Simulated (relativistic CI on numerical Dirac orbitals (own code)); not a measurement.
Electric-dipole transitions in Mc LII

Computed by Dirac-Coulomb-Breit CI, KLI orbitals optimised for each configuration, model QED, unscaled Slater integrals (own radial code, finite nucleus).

CI space (outside the closed core [Kr] 4d10): 4f¹⁴5s²5p², 4f¹⁴5s²5p5d, 4f¹⁴5s5p³, 4f¹⁴5s²5d², 4f¹⁴5p⁴, 4f¹⁴5s²5p5f, 4f¹⁴5s5p²5d, 4f¹⁴5s²5p5g, 4f¹⁴5s²5f², 4f¹⁴5s5p²5f, 4f¹⁴5p²5d², 4f¹²5s²5p⁴, 4f¹⁴5s²5d5f, 4f¹⁴5s5p²5g, 4f¹⁴5s²5p6s, 4f¹⁴5s²5g². Levels of other configurations are missing.

| λ vac (Å) | Lower | Upper | A (s⁻¹) | gf | Branching (%) |
| --- | --- | --- | --- | --- | --- |
| 23.693 | 4f¹⁴5s²5p5d ³F°2 [6] | 4f¹⁴5s²5d² ³F2 [76] | 9.07e+12 | 3.82e+00 | 44.4 |
| 23.945 | 4f¹⁴5s²5p² ³P0 [1] | 4f¹⁴5s²5p5d ³D°1 [7] | 1.35e+13 | 3.49e+00 | 99.6 |
| 24.049 | 4f¹⁴5s5p³ ¹P°1 [5] | 4f¹⁴5s5p²5d ³F2 [54] | 9.63e+12 | 4.18e+00 | 51.8 |
| 24.095 | 4f¹⁴5s²5p² ¹D2 [3] | 4f¹⁴5s²5p5d ³F°3 [28] | 8.65e+12 | 5.27e+00 | 99.9 |
| 24.097 | 4f¹⁴5s5p³ ³P°2 [4] | 4f¹⁴5s5p²5d ³D2 [50] | 1.01e+13 | 4.38e+00 | 90.8 |
| 24.115 | 4f¹⁴5s²5p5f ³G4 [25] | 4f¹⁴5s²5d5f ³H°5 [153] | 9.59e+12 | 9.20e+00 | 91.0 |
| 24.163 | 4f¹⁴5s²5p5d ³F°3 [9] | 4f¹⁴5s²5d² ¹G4 [79] | 9.66e+12 | 7.61e+00 | 93.4 |
| 24.167 | 4f¹⁴5s5p³ ¹P°1 [5] | 4f¹⁴5s5p²5d ³D1 [53] | 1.31e+13 | 3.45e+00 | 74.6 |
| 24.194 | 4f¹⁴5s5p³ ³P°2 [4] | 4f¹⁴5s5p²5d ³D3 [48] | 7.11e+12 | 4.37e+00 | 75.2 |
| 24.195 | 4f¹⁴5s²5p² ¹D2 [3] | 4f¹⁴5s²5p5d ³D°2 [26] | 6.35e+12 | 2.79e+00 | 56.0 |
| 24.323 | 4f¹⁴5s²5p5f ³G3 [21] | 4f¹⁴5s²5d5f ³H°4 [142] | 1.07e+13 | 8.57e+00 | 97.0 |
| 24.442 | 4f¹⁴5s²5p5d ³D°1 [7] | 4f¹⁴5s²5d² ³F2 [76] | 1.06e+13 | 4.76e+00 | 52.1 |
| 27.205 | 4f¹⁴5s²5p5d ³F°2 [6] | 4f¹⁴5s5p²5d ³G3 [52] | 5.44e+12 | 4.22e+00 | 61.1 |
| 27.227 | 4f¹⁴5s²5p² ¹D2 [3] | 4f¹⁴5s5p³ ¹D°2 [20] | 7.68e+12 | 4.27e+00 | 97.3 |
| 27.389 | 4f¹⁴5s²5p5d ³D°1 [7] | 4f¹⁴5s5p²5d ³F2 [54] | 7.95e+12 | 4.47e+00 | 42.7 |
| 27.786 | 4f¹⁴5s²5p5d ³P°2 [8] | 4f¹⁴5s5p²5d ³D3 [64] | 6.10e+12 | 4.94e+00 | 85.2 |
| 49.641 | 4f¹⁴5s²5p² ³P2 [12] | 4f¹⁴5s²5p5d ³D°3 [33] | 2.39e+12 | 6.19e+00 | 98.9 |
| 50.765 | 4f¹⁴5s²5p5d ³D°3 [33] | 4f¹⁴5s²5d² ³F4 [98] | 3.28e+12 | 1.14e+01 | 86.8 |
| 51.535 | 4f¹⁴5s5p³ ³P°2 [4] | 4f¹⁴5s5p²5d ³D3 [14] | 1.06e+12 | 2.97e+00 | 93.2 |
| 51.699 | 4f¹⁴5s²5p² ¹D2 [3] | 4f¹⁴5s²5p5d ³F°3 [9] | 1.09e+12 | 3.05e+00 | 100.0 |

Terms are leading LS components. Brackets give the number of a level in order of energy, since labels repeat. The list gives strong lines, with weight on those to low levels, without lines whose two gauges differ by over a factor of 2.5, among the lowest 200 of 577 levels, so that lines to higher ones, which can be the strongest, are missing. Levels whose partners in the same complex of configurations lie outside the list can be far off, and so can their lines. Rates are taken at the computed energies, electric ones in the length gauge.

At this charge energies of transitions that change n are usually good to better than 1 %, and those within a shell (Δn = 0) to a few per cent.

LS names give the leading component of a level, which can be under half, so a name can repeat, a term be missing and a line seem to break the LS rules.

Timing: the run behind this took 2 s of wall time on one thread (processor not recorded).
